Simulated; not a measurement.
Calculated with an electronic-structure code (gas phase, PBE0-D4/def2-TZVP geometries, no zero-point term in ΔE). CBS: MP2 limit from def2 TZ/QZ plus the TZ coupled-cluster correction, frozen cores. DFT in def2-TZVPP. One conformer a species, not always the lowest.

`CO[SiH](F)S` + `N[SiH](N)[SiH3]` → `CO[SiH](N)F` + `N[SiH]([SiH3])S`  (redistribution)

```csv
level,ΔE (kJ/mol)
r2SCANh,-20.0
CCSD(T)/def2-TZVPP,-19.5
HF/def2-QZVPP,-22.7
MP2/CBS(def2),-20.9
```

Problem. What does CCSD(T)/CBS give? (Best estimate.)

Solution. The program gave: -20.2 kJ/mol. The listed levels differ from it by 0.2, 0.7, -2.5, -0.7 kJ/mol.

Problem. What do rigid-rotor, harmonic-oscillator terms from PBE0-D4/def2-TZVP frequencies (298.15 K, 1 bar) make of the CCSD(T)/CBS value? (Estimate.)

Solution. The program gave: ΔZPE = 0.0 kJ/mol, ΔH = -19.7 kJ/mol, ΔS = 4 J/(mol·K), ΔG = -20.9 kJ/mol.

Largest T1 diagnostic among the species: 0.012.

Leaving LDA and LC-ωPBE aside and taking each functional with its dispersion term where it has one, the values, not all of them listed here, spread over 5.9 kJ/mol, from BHLYP-D4 to B97M-V. From BLYP to BHLYP (50 % exact exchange), in def2-TZVPP and without D4, ΔE moves by −4.0 kJ/mol.

CCSD(T)/CBS has its own doubt, a few kJ/mol and more with outer-core shells, so smaller differences from it don't rank the levels.

Wall times of runs on species here (10 to 12 atoms): LC-wPBE/def2-TZVPP single point, 3 s; PBE0-D4/def2-TZVP vibrational analysis (4 runs), 87 s to 2.4 min each. They ran on 4 threads of Intel Xeon Platinum 8375C or Intel Xeon at 2.8 GHz (where recorded). Some hosts were shared, so the times are rough. The program was a development build.
